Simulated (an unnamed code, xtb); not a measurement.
## Relative energy of two isomers of C4HClN2O

Structure X: `N#Cc1ncc(Cl)o1`, a singlet. Structure Y: `N#Cc1nc(Cl)co1`, a singlet. Both are isolated molecules in the gas phase, relaxed with B3LYP-D3(BJ)/def2-SVP.

Energies in hartree; the thermal terms are from GFN2-xTB frequencies at re-optimised GFN2-xTB minima (ideal gas, soft modes damped towards free rotors, one conformer each, 298.15 K, 1 atm) and include the zero-point energy:

|  | X | Y |
| --- | --- | --- |
| E, CCSD(T)/def2-SVP | −796.051873 | −796.053070 |
| E, MP2/def2-SVP | −795.983873 | −795.984954 |
| E, MP2/def2-TZVPP | −796.808058 | −796.808853 |
| zero-point energy | 0.046100 | 0.046052 |
| H(298 K) − E | 0.053559 | 0.053496 |
| G(298 K) − E | 0.014466 | 0.014460 |

Problem. Correct the CCSD(T) difference for the basis set by the MP2 change, then work out ΔE, ΔE₀, ΔH and ΔG for X → Y in kcal/mol (1 Eh = 627.51 kcal/mol) and the equilibrium ratio [Y]/[X].

Solution. 1. Differences Y − X: CCSD(T) −0.001197, MP2 in the small set −0.001081, MP2 in the large set −0.000795 Eh.
2. ΔE = −0.001197 + (−0.000795 − (−0.001081)) = −0.000911 Eh = −0.57 kcal/mol.
3. ΔE₀ = ΔE + ΔZPE = −0.000911 + (−0.000048) Eh = −0.60 kcal/mol.
4. ΔH = ΔE + (−0.000063) Eh = −0.61 kcal/mol.
5. ΔG = ΔE + (−0.000006) Eh = −0.58 kcal/mol, so ΔS = (ΔH − ΔG)/T = −0.5 J/(mol K).
6. kT = 0.9442 mEh, so K = [Y]/[X] = exp(−ΔG/kT) = exp(+0.97) ≈ 2.6.

The two are too close for this level to say which is favoured. An error of 1 kcal/mol in ΔG would change K by a factor of 5.4. Mirror images and further conformers aren't counted.

As drawn, both hold the same kinds of bond in the same numbers.

Other levels gave ΔE = −0.6 (GFN2-xTB); −0.6 (HF/STO-3G, GFN2-xTB geometries); −0.4 (r2SCAN-D4/def2-SVP, GFN2-xTB geometries); −0.7 (B3LYP-D3(BJ)/def2-SVP); −0.9 (HF/def2-SVP); −0.7 (MP2/def2-SVP); −0.8 (CCSD(T)/def2-SVP) kcal/mol. The correlated steps freeze 12 core orbitals. Programs: unnamed code, xtb 6.7.1.

Wall time of the runs with 9 atoms in the input: unnamed code (10 runs), 0.22 to 24 s each. They ran on 2 threads of Arm Neoverse V2. The hosts were shared with other jobs. The unnamed code was a development build.
